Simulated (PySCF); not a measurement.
## Correlation energy of Po³⁺ (polonium, charge +3)

[Xe] 4f14 5d10 6s2 6p1, 2P determinant. Computed with PySCF 2.14 in ANO-RCC-VTZP, with the spin-free X2C one-electron Hamiltonian (Gaussian nucleus). Frozen: [Xe] 4f14 5d10; 3 electrons correlated.

```
  level  correlation energy (mhartree)
   CCSD                         -36.23
    (T)                          -0.32
CCSD(T)                         -36.55
```

Diagnostics: T1 = 0.0048, D1 = 0.0111, largest double amplitude 0.070.

**Question.** Is a single reference adequate?

**Answer.** Mostly. T1 lies below 0.03, but a double amplitude of this size points to a near-degeneracy that CCSD handles and MP2 describes poorly.
